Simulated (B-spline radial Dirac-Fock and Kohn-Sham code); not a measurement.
# Core and valence levels of Ac⁶⁰⁺

System: Ac⁶⁰⁺, configuration 1s2 2s2 2p6 3s2 3p6 3d10 4s1; nuclear rms radius 5.6697 fm (A = 227).

The computed values come from a B-spline atomic structure program: relaxed Dirac-Fock hole states (ΔSCF) with Breit and QED corrections and a finite nucleus. No correlation. Energies are counted from the vacuum level. Subshells whose hole state is unreliable or did not converge are left out.

All terms are in eV, carry their sign (relaxation lowers the binding energy) and add up to the binding energy; ⟨r⟩ is the mean radius of the orbital in the initial state.

```
subshell  −ε (Koopmans)  relaxation    Breit  self-energy  vacuum polarisation  binding energy  ⟨r⟩ (bohr)
       K       111205.9      -59.00  -425.99      -299.40                71.23        110492.7       0.014
      L1        23610.6      -22.07   -53.22       -48.23                10.97         23498.1       0.059
      L2        22864.0      -25.31   -87.23        -3.63                 1.14         22748.9       0.048
      L3        19591.8      -20.68   -48.23        -4.50                -0.31         19518.1       0.058
      M2         8134.3       -4.12   -19.36        -1.29                 0.32          8109.9       0.142
      M3         7343.1       -3.11   -10.43        -1.35                -0.09          7328.2       0.158
      M4         6842.9       -4.61    -9.24         0.61                -0.10          6829.6       0.137
      M5         6678.5       -4.12    -6.42         0.19                -0.09          6668.0       0.141
      N1         4181.9       -0.26    -4.17        -4.09                 0.92          4174.3       0.299
```

For the deepest level, K (1s), the Breit terms make up -0.386 % of the binding energy, QED -0.207 % and orbital relaxation -0.053 %.

Spin-orbit splittings: 2p 3230.8 eV, 3p 781.7 eV, 3d 161.6 eV.

Going to the tabulated ground configuration of the next ion removes an electron from N1 (4s), computed at 4174.3 eV. NIST lists 4175 ± 4 eV as the ionisation energy of this species (semi-empirical), +0.75 eV from the computed value, within the stated uncertainty.
